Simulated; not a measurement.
`CB(C)Cl` + HCl → `CB(Cl)Cl` + CH₄ at 700 K and 1 bar (ligand exchange at a B–C bond).

Gas-phase electronic energies from the program, PBE0-D4/def2-TZVP geometries. CCSD(T)/CBS is the MP2 limit (def2-TZVPP, def2-QZVPP) plus CCSD(T) − MP2 in def2-TZVPP, frozen cores. This one scheme is used for every species.

```json
{"species": "`CB(C)Cl`", "CCSD(T)/CBS energy (Eh)": "-564.35192", "H − E (kJ/mol)": "272.5", "S (J/(mol·K))": "420.6"}
{"species": "HCl", "CCSD(T)/CBS energy (Eh)": "-460.38127", "H − E (kJ/mol)": "38.4", "S (J/(mol·K))": "211.8"}
{"species": "`CB(Cl)Cl`", "CCSD(T)/CBS energy (Eh)": "-984.30310", "H − E (kJ/mol)": "168.0", "S (J/(mol·K))": "399.9"}
{"species": "CH₄", "CCSD(T)/CBS energy (Eh)": "-40.46206", "H − E (kJ/mol)": "145.9", "S (J/(mol·K))": "224.0"}
```

H − E and S are ideal-gas, rigid-rotor, harmonic terms from PBE0-D4/def2-TZVP, for one conformer and one mirror image of each species. 1 Eh = 2625.50 kJ/mol, R = 8.31446 J/(mol·K).

Question: By hand: ΔE, ΔH, ΔS and ΔG.

Answer: ΔE = (-984.30310) + (-40.46206) − (-564.35192) − (-460.38127) = -0.03197 Eh = -83.9 kJ/mol. Δ(H − E) = 168.0 + 145.9 − 272.5 − 38.4 = 3.0, so ΔH = -80.9 kJ/mol. ΔS = 399.9 + 224.0 − 420.6 − 211.8 = -8.5 J/(mol·K). ΔG = -80.9 − 700 × (-8.5)/1000 = -75.0 kJ/mol.

Question: By hand: the equilibrium constant, and the temperature at which ΔG would vanish if ΔH and ΔS stayed fixed.

Answer: log₁₀ K = −ΔG/(RT ln 10) = 5.6. ΔG = 0 at ΔH/ΔS = 9518 K, far beyond where these terms or the molecules hold.

The number of gas molecules stays the same, so ΔS is small and ΔH decides. A doubt of 5 kJ/mol in ΔE shifts log₁₀ K by 0.4 here. Other conformers and mirror images would add mixing entropy, several J/(mol·K) or more a flexible species. Modes under 60 cm⁻¹, often nearly free rotors, make the harmonic entropy too high. These are equilibria of isolated gas molecules and say nothing of rates. Largest T1 diagnostic: 0.011 (customary marks: 0.02 for closed shells, 0.045 for open ones).

Wall times of runs on species here (2 to 10 atoms): PBE0-D4/def2-TZVPP single point (4 runs), 0.2 to 1.9 s each on 2 to 4 threads; CCSD(T)/def2-QZVPP single point (2 runs), 0.95 to 4.8 s each on 2 threads; MP2/def2-QZVPP single point (2 runs), 11 to 13 s each on 4 threads; CCSD(T)/def2-TZVPP single point (4 runs), 0.25 to 53 s each on 2 to 4 threads; PBE0-D4/def2-TZVP relaxation (4 runs), 0.65 to 58 s each on 2 to 4 threads; PBE0-D4/def2-TZVP vibrational analysis (4 runs), 1.5 to 86 s each on 2 to 4 threads. The processor was Arm Neoverse V1 (where recorded). Some hosts were shared with other jobs. The program was a development build.
